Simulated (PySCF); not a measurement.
Two species compared at the same levels of theory.

First species: C3H3F2NSi.
Atom-mapped SMILES: `[N:1]#[C:2][C@@:3]1([F:4])[SiH2:5][C@H:6]1[F:7]` (hydrogens: H8, H9 on Si5; H10 on C6)

Geometry (GFN2-xTB, Å), atoms numbered from 1 in this order:
```
atom  x, y, z in Å
N1    -2.0387    0.8760    1.7901
C2    -1.1861    0.8177    1.0269
C3    -0.0946    0.6951    0.1341
F4     0.4351    1.9055   -0.2580
Si5    1.1283   -0.8022    0.2698
C6    -0.1750   -0.3162   -1.0252
F7    -1.3409   -1.0185   -1.1216
H8     0.7202   -1.7997    1.2320
H9     2.4910   -0.4619   -0.0750
H10    0.0696    0.1089   -1.9958
```

Second species: C3H3F2NSi.
InChI=1S/C3H3F2NSi/c4-2(1-6)3(5)7/h7H3/b3-2+

Levels: wB97X-D/def2-SVPD for dipole moment, HOMO energy, LUMO energy, HOMO–LUMO gap, static isotropic polarisability and electronic spatial extent ⟨r²⟩ about the centre of nuclear charge; TDDFT wB97X-D/def2-SVPD for lowest singlet excitation; TDA wB97X-D/def2-SVPD for lowest triplet excitation (Tamm–Dancoff); GFN2-xTB for rotational constant A and rotational constant C. Geometries: GFN2-xTB. All species are isolated and taken at one optimised geometry, non-relativistic unless stated; the electronic structure was computed with PySCF and density fitting.

```
                                                         property   column X   column Y
                                                    dipole moment     5.17 D     2.86 D
                                                      HOMO energy   -9.85 eV  -10.13 eV
                                                      LUMO energy    0.41 eV   -0.24 eV
                                                    HOMO–LUMO gap   10.26 eV    9.89 eV
                                        lowest singlet excitation    5.45 eV    5.66 eV
                         lowest triplet excitation (Tamm–Dancoff)    4.82 eV    3.63 eV
                                  static isotropic polarisability    66.8 au    68.3 au
electronic spatial extent ⟨r²⟩ about the centre of nuclear charge  813 bohr²  956 bohr²
                                            rotational constant A  2.543 GHz  2.598 GHz
                                            rotational constant C  1.623 GHz  1.106 GHz
```

Problem. Which column belongs to which species?

Solution. Column X is the first species and column Y the second. The first has 10 atoms and 60 electrons, the second 10 and 60.

Problem. How does each property change from the first species to the second?

Solution. dipole moment -2.31 D; HOMO energy -0.28 eV; LUMO energy -0.65 eV; HOMO–LUMO gap -0.37 eV; lowest singlet excitation +0.21 eV; lowest triplet excitation (Tamm–Dancoff) -1.19 eV; static isotropic polarisability +1.5 au; electronic spatial extent ⟨r²⟩ about the centre of nuclear charge +143 bohr²; rotational constant A +0.055 GHz; rotational constant C -0.517 GHz.

On the first: In wavenumbers S1 is 44000 cm⁻¹ (1 eV = 8065.54 cm⁻¹). No computed singlet falls in the visible range (750 to 380 nm, 1.65 to 3.26 eV); S1 lies 2.19 eV above its blue end.

On the second: In atomic units the dipole is 1.13 e·bohr (1 au = 2.5417 D). The vertical singlet–triplet gap S1 − T1 is 2.03 eV (TDDFT singlet less Tamm–Dancoff triplet; S1: HOMO→LUMO+1, weight 0.94; T1: HOMO→LUMO, weight 0.95). GFN2-xTB frequencies show an imaginary mode (28i cm⁻¹), so this geometry is no minimum at that level.

Time and hardware: of two timed runs behind this (TDDFT wB97X-D/def2-SVPD; inputs of 10 atoms), the shorter took 30 s of wall time and the longer 31 s, on one thread of Arm Neoverse V1 or Intel Xeon Platinum 8259CL. The hosts were shared with other jobs.
